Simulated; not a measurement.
Values are calculated unless marked as measured or tabulated.
Isoelectronic series with 9 electrons, each ion in its NIST ground configuration. Level of theory: Dirac Kohn-Sham, PBE, spin-unpolarised, spherical densities, finite nucleus; open shells fill j = l - 1/2 first; Fermi nuclear charge, rms radius of each element as measured or else 0.836 A^(1/3) + 0.57 fm (a radial shooting solver on a logarithmic mesh with Libxc functionals). Total energies (hartree) and mean radii <r> (bohr):

| ion | configuration | E (hartree) | 2p3/2 | 2p1/2 | 2s1/2 | 1s1/2 |
|---|---|---|---|---|---|---|
| F | [He] 2s2 2p5 | -99.74514 | 1.106 | 1.103 | 1.003 | 0.1763 |
| Cl8+ | [He] 2s2 2p5 | -433.56341 | 0.3871 | 0.3851 | 0.4290 | 0.09086 |
| Mn16+ | [He] 2s2 2p5 | -1012.26522 | 0.2379 | 0.2352 | 0.2706 | 0.06081 |
| As24+ | [He] 2s2 2p5 | -1841.56056 | 0.1717 | 0.1684 | 0.1965 | 0.04543 |
| Nb32+ | [He] 2s2 2p5 | -2930.15084 | 0.1342 | 0.1301 | 0.1532 | 0.03604 |
| In40+ | [He] 2s2 2p5 | -4290.10050 | 0.1100 | 0.1051 | 0.1247 | 0.02967 |
| La48+ | [He] 2s2 2p5 | -5937.6067 | 0.09302 | 0.08732 | 0.1043 | 0.02503 |
| Tb56+ | [He] 2s2 2p5 | -7894.1511 | 0.08045 | 0.07391 | 0.08888 | 0.02148 |
| Ta64+ | [He] 2s2 2p5 | -10188.1731 | 0.07074 | 0.06332 | 0.07670 | 0.01864 |
| Tl72+ | [He] 2s2 2p5 | -12858.0367 | 0.06301 | 0.05465 | 0.06675 | 0.01630 |
| Ac80+ | [He] 2s2 2p5 | -15955.6935 | 0.05668 | 0.04733 | 0.05838 | 0.01432 |
| Bk88+ | [He] 2s2 2p5 | -19554.3575 | 0.05141 | 0.04096 | 0.05115 | 0.01259 |
| Db96+ | [He] 2s2 2p5 | -23759.4862 | 0.04694 | 0.03527 | 0.04476 | 0.01105 |

Run times: 13 timed runs behind this took 0.02 to 0.03 s of wall time each (median 0.02 s), on one thread (processor not recorded).
